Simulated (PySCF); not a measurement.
C4H4F2, SMILES [C@@H]1([C@H](F)C=C1)F. Heavy atoms are numbered as in [F:1][C@@H:2]1[CH:3]=[CH:4][C@H:5]1[F:6]. Hydrogens are named by the atom that carries them.

The structure is a stationary point at PBE-D3(BJ)/def2-SVP.

The numbers are results of PBE0/def2-TZVP run with PySCF, not measurements.

ESP charges are fitted to the potential on shells at 1.4 to 2.0 van der Waals radii. Atomic charges (e), one atom of each kind:

```
atom     Löwdin  ESP fit  Mulliken  meta-Löwdin    IAO
-------  ------  -------  --------  -----------  -----
F1         0.10    -0.24     -0.22        -0.32  -0.32
C2 (CH)   -0.28     0.19         …         0.19   0.17
C3 (CH)   -0.10    -0.23     -0.18        -0.13  -0.15
H on C2    0.14     0.10         …         0.12   0.15
H on C3    0.14     0.19         …         0.13   0.16
```

**Question.** Fill in the missing entries. (The exact figures need the calculation; the answer reports its results.)

**Answer.** 
- C2 (CH), Mulliken: 0.16
- H on C2, Mulliken: 0.10
- H on C3, Mulliken: 0.14

**Question.** Give the Mayer and Wiberg (Löwdin basis) orders of the bonds. (Estimate from the structure and the level; the computed values follow.)

**Answer.** 
```csv
bond,Mayer,Wiberg
F1–C2,1.02,1.66
C2–C3,1.05,1.17
C3–C4,1.77,1.94
C2–C5,1.04,1.07
C4–C5,1.05,1.17
C5–F6,1.02,1.66
```
